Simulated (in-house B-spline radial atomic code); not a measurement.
Radial electron density of Db VIII (Db7+), [Rn] 5f12. Computed with a B-spline radial code for spherical atoms: Dirac-Kohn-Sham BHandHLYP, spherical fractional occupations, Fermi nucleus of rms radius 5.95995 fm.

Caution: exact exchange at fractional occupations of open shells leaves self-interaction of up to several eV.

Columns: r (bohr), 4πr²n(r) (electrons per bohr), bar.

```
 0.00019    5.788 #
0.000236    7.928 ##
0.000293    10.72 ##
0.000363    14.28 ###
0.000451    18.92 ####
0.000559    24.75 #####
0.000694    32.17 #######
 0.00086     41.3 #########
 0.00107    52.72 ###########
 0.00132    65.86 ##############
 0.00164    81.74 #################
 0.00204    99.79 #####################
 0.00253      119 #########################
 0.00313    138.2 #############################
 0.00388      156 #################################
 0.00482    170.1 ####################################
 0.00598    177.8 #####################################
 0.00741    177.8 #####################################
 0.00919    170.6 ####################################
  0.0114      160 #################################
  0.0141    152.9 ################################
  0.0175    156.4 #################################
  0.0218    173.8 ####################################
   0.027    196.7 #########################################
  0.0335    209.7 ############################################
  0.0415    201.1 ##########################################
  0.0515    179.7 ######################################
  0.0639    173.1 ####################################
  0.0792    193.5 ########################################
  0.0983    210.4 ############################################
   0.122    187.2 #######################################
   0.151    147.9 ###############################
   0.188    144.8 ##############################
   0.233    160.8 ##################################
   0.288    136.8 #############################
   0.358    85.06 ##################
   0.444     61.3 #############
    0.55    60.47 #############
   0.683    51.77 ###########
   0.847    36.05 ########
    1.05    23.22 #####
     1.3    13.37 ###
    1.62    5.659 #
       2    1.642 
    2.49   0.2637 
    3.08  0.02303 
    3.82 0.0007998 
    4.74 1.017e-05
```

On this grid the curve has 4 maxima, near 0.00598, 0.0335, 0.0983, 0.233 bohr.

The 6p3/2 radial function P(r) = rR(r), positive near the nucleus, with its small component Q(r) (sign convention: Q ≈ (P' + κP/r)/2c):

| r (bohr) | P | Q |
| --- | --- | --- |
| 0.000694 | 0.001217 | -0.0002431 |
| 0.00107 | 0.002653 | -0.000531 |
| 0.00164 | 0.00566 | -0.001136 |
| 0.00253 | 0.01201 | -0.002421 |
| 0.00388 | 0.02457 | -0.004989 |
| 0.00598 | 0.04861 | -0.009997 |
| 0.00919 | 0.08962 | -0.01886 |
| 0.0141 | 0.1481 | -0.03256 |
| 0.0218 | 0.2037 | -0.04927 |
| 0.0335 | 0.1876 | -0.05832 |
| 0.0515 | 0.01459 | -0.04237 |
| 0.0792 | -0.2433 | 0.002494 |
| 0.122 | -0.1893 | 0.03441 |
| 0.188 | 0.2916 | 0.007393 |
| 0.288 | 0.2275 | -0.02374 |
| 0.444 | -0.5137 | 7.646e-05 |
| 0.683 | -0.1295 | 0.01503 |
| 1.05 | 0.9205 | -0.001499 |
| 1.62 | 0.835 | -0.006954 |
| 2.49 | 0.2202 | -0.002131 |
| 3.82 | 0.01316 | -0.0001371 |

Cost: the calculation behind this took 3.1 s of wall time on one thread (processor not recorded).
